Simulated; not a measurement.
Ideal-gas functions of Br₂H₂O₂Si (`O[Si](O)(Br)Br`) at 600 K and 1 bar, from a frequency run at PBE0-D4/def2-TZVP.

Molar mass 221.91 g/mol, point group C1 (symmetry number 1), electronic degeneracy 1, moments of inertia 222.131, 575.309, 672.896 u Å². Harmonic wavenumbers (cm⁻¹, unscaled): 101, 133, 186, 238, 245, 259, 294, 410, 504, 815, 828, 917, 1008, 3905, 3918.

Use S(trans) = R[1.5 ln M + 2.5 ln T − 1.1517]; rotational temperatures θ = 24.2544 K / I; S(rot) = R[ln(√π/σ · √(T³/θAθBθC)) + 1.5]; for each mode x = 1.438777 ν̃/T, S = R[x/(eˣ − 1) − ln(1 − e⁻ˣ)] and H = RT x/(eˣ − 1); 1 cm⁻¹ = 0.0119627 kJ/mol; R = 8.31446 J/(mol·K).

**Question.** By hand: the entropy, in J/(mol·K).

**Answer.** Translation 190.8. Rotation: θ = 0.1092, 0.0422, 0.036 K, giving 133.2. Vibration, mode by mode: 20.12, 17.85, 15.10, 13.09, 12.86, 12.41, 11.39, 8.78, 7.23, 3.95, 3.86, 3.26, 2.74, 0.01, 0.01, in all 132.7. Electronic 0.0. Sum 456.7 J/(mol·K).

**Question.** By hand: H − E and G − E in kJ/mol, counted from the electronic energy.

**Answer.** Zero-point energy ½ × 13761 × 0.0119627 = 82.3; thermal vibration 38.2; translation, rotation and pV give 4 RT = 20.0. H − E = 140.5 kJ/mol, and G − E = 140.5 − 600 × 456.7/1000 = -133.5 kJ/mol.

Vibration gives 29 % of the entropy, 38.0 J/(mol·K) of it from the modes under 150 cm⁻¹: soft modes count most, and the harmonic formula is weakest for them. The sum counts one conformer and one mirror image; others add a mixing term.

Wall times of runs on this molecule (7 atoms): PBE0-D4/def2-TZVP relaxation, 39 s; PBE0-D4/def2-TZVP vibrational analysis, 2.1 min. They ran on 4 threads of Arm Neoverse V2. The hosts were shared with other jobs. The program was a development build.
